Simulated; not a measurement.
Species: the californium ion Cf2+. Configuration: [Rn] 5f9.5 6d0.5 (fractional occupations, a model configuration). Method: scalar-relativistic Kohn-Sham, PBE, spin-polarised, spherical densities, point nucleus; open shells are filled with parallel spins first (spin-orbit coupling, left out, can overturn this in heavy ions); computed with a radial shooting solver on a logarithmic mesh with Libxc functionals. Some entries of the table are withheld. Estimate them.

orbital  occ.  eigenvalue (Ry)  <r> (bohr)
1s down     1        -9985.001     0.01236
1s up       1        -9985.001     0.01236
2s up       1        -1914.473     0.05189
2s down     1        -1914.472     0.05189
2p up       3        -1549.541     0.04936
2p down     3        -1549.540     0.04936
3s up       1        -493.8585      0.1341
3s down     1        -493.8156      0.1341
3p up       3        -394.1639      0.1401
3p down     3        -394.1182      0.1400
3d up       5        -316.7005      0.1278
3d down     5        -316.6643      0.1278
4s up       1        -131.2356      0.2886
4s down     1        -131.2080      0.2886
4p up       3        -98.79683      0.3140
4p down     3        -98.77420      0.3140
4d up       5        -69.30574      0.3247
4d down     5        -69.28032      0.3247
4f up       7        -39.10933      0.3157
4f down     7        -39.06829      0.3156
5s up       1        -30.87422      0.5891
5s down     1        -30.74273      0.5882
5p up       3        -20.57916      0.6675
5p down     3        -20.40980      0.6663
5d up       5        -10.60946      0.7731
5d down     5        -10.41047      0.7718
6s up       1         -5.40783       1.292
6s down     1         -5.22310       1.299
6p up       3         -2.99002         (1)
6p down     3         -2.84891         (2)
5f up       7         -1.58147       1.149
5f down   2.5         -1.38487       1.172
6d up     0.5         -1.05017       2.595
6d down     0         -0.97242       2.656

Answer. 
(1) 6p up <r> (bohr): 1.623
(2) 6p down <r> (bohr): 1.641

Cost: the run behind this needed 0.78 s of wall time on one thread (processor not recorded).
